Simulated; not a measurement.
Reactions of `CC(C)[O][InH2]`.

Program: an electronic-structure code. Geometries: PBE0-D4/def2-TZVP. ΔE: electronic, gas phase. CCSD(T)/CBS adds triple-zeta CCSD(T) − MP2 to the extrapolated MP2 energy (def2 sets, frozen cores). This one scheme is used for every species. DFT in def2-TZVPP. B3LYP here is the variant with VWN-RPA as its local correlation; programs differ in this. def2 core potentials past Kr. For As, Ga, In, Sn outer-core shells are correlated without core-valence functions, which leaves a few kJ/mol of doubt a bond. Scalar relativity is left out up to krypton. Each species was taken in one conformer, which may not be the lowest.

```
                                                                        reaction  ωB97X-V (kJ/mol)  MP2/CBS(def2) (kJ/mol)  PBE-D4 (kJ/mol)  B3LYP-D4 (kJ/mol)  CCSD(T)/CBS(def2) (kJ/mol)
`CC(C)[O][InH2]` + `[SiH3]OC([SiH3])S` → `[SiH3]O[CH](S)[InH2]` + `CC(C)O[SiH3]`               -35                     -39              -30                -36                         -36
             `CC(C)[O][InH2]` + `O[Si](O)(O)O` → `CO[Si](O)(O)O` + `CC[O][InH2]`                80                      94               80                 77                          88
              `CC(C)[O][InH2]` + `CN[SiH2]Cl` → `C[NH][InH2]` + `CC(C)O[SiH2]Cl`               -21                     -22              -16                -20                         -21
  `CC(C)[O][InH2]` + `NC([SiH3])[AsH2]` → `N[CH]([AsH2])[InH2]` + `CC(C)O[SiH3]`               -24                     -31              -23                -28                         -28
                `CC(C)[O][InH2]` + `O=C=NB(F)F` → `CC(C)[O][InH][F]` + `O=C=NBF`                73                      65               72                 76                          69
      `CC(C)[O][InH2]` + `C[NH][AlH][NH2]` → `C[N](C)[AlH][NH2]` + `CC[O][InH2]`                47                      53               43                 45                          51
                                `CC(C)[O][InH2]` + H₂S → `CC(C)S` + `[OH][InH2]`               -24                     -36              -28                -22                         -27
         `CC(C)[O][InH2]` + `O[SiH2]S[SiH3]` → `CO[SiH2]S[SiH3]` + `CC[O][InH2]`                70                      83               70                 67                          77
         `CC(C)[O][InH2]` + `[OH][GaH][Cl]` → `CC(C)[O][GaH][Cl]` + `[OH][InH2]`                 1                       2                1                 -1                           2
    `CC(C)[O][InH2]` + `[NH2][SnH2][NH2]` → `CC(C)[O][InH][NH2]` + `[NH2][SnH3]`                -9                     -12               -8                 -7                         -10
```

Largest T1 diagnostic: 0.017, for `[OH][InH2]`.

Wall times of runs on species here (3 to 16 atoms): PBE-D4/def2-TZVPP single point (27 runs), 0.2 to 37 s each on 2 to 4 threads, plus one NVIDIA H100 GPU for 6 of the runs; B3LYP-D4/def2-TZVPP single point (27 runs), 0.25 to 24 s each on 2 to 4 threads, plus one NVIDIA H100 GPU for 6 of the runs; CCSD(T)/def2-TZVPP single point (27 runs), 0.3 s to 17 min each on 2 to 4 threads, plus one NVIDIA H100 GPU for 9 of the runs; PBE0-D4/def2-TZVP vibrational analysis (20 runs), 2.9 s to 5.3 min each on 2 to 4 threads, plus one NVIDIA H100 GPU for 2 of the runs. They ran on various AMD EPYC, Arm Neoverse and Intel Xeon processors (where recorded). Some hosts and some GPUs were shared, so the times are rough. The program was a development build.
